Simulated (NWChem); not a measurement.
System: CH₆OSi₂; SMILES O=C[SiH2][SiH3]

```xyz
10

O      0.7765    -2.3117    -0.3027
C      0.1058    -1.6561     0.4707
Si    -0.8956    -0.0985    -0.1031
Si     0.4798     1.8095     0.0054
H      0.0773    -1.9383     1.5528
H     -2.0701     0.0744     0.8008
H     -1.3678    -0.3400    -1.4912
H     -0.2932     3.0207    -0.3848
H      1.6445     1.6637    -0.9077
H      0.9829     1.9960     1.3945
```
Atoms are numbered in this order, from 1.

Computed with NWChem. Medium grid unless said otherwise, to which SCAN and Minnesota functionals are sensitive. Coordinates come from a B3LYP/6-31G* (spherical d) optimisation. Hybrids' shares of exact exchange are those that their runs print; pure functionals count as 0. The functionals differ in more than this share.

| row | share of exact exchange | orbital gap (eV) |
|---|---|---|
| PBE/def2-SVP | 0.00 | 2.76 |
| r2SCAN/def2-SVP | 0.00 | 3.22 |
| B3LYP/def2-SVP | 0.20 | 4.91 |
| PBE0/def2-SVP | 0.25 | 5.36 |
| Hartree-Fock/def2-SVP | 1.00 | withheld |

**Question.** Fit a straight line of the last column on the one before it, predict the withheld value, and compare with the run.

**Answer.** 
1. Means of the 4 shown rows: x = 0.113, y = 4.062. Slope Σ(x − x̄)(y − ȳ)/Σ(x − x̄)² = 0.4939/0.05188 = 9.520; intercept 2.992.
2. The shown rows scatter about the line by 0.163 (root mean square); the largest residual is -0.23, at PBE/def2-SVP.
3. At x = 1.00 (Hartree-Fock/def2-SVP; beyond the shown range) the line gives 12.51.
4. The run gives 13.04, +0.53 from the line, 3.3 times the scatter.
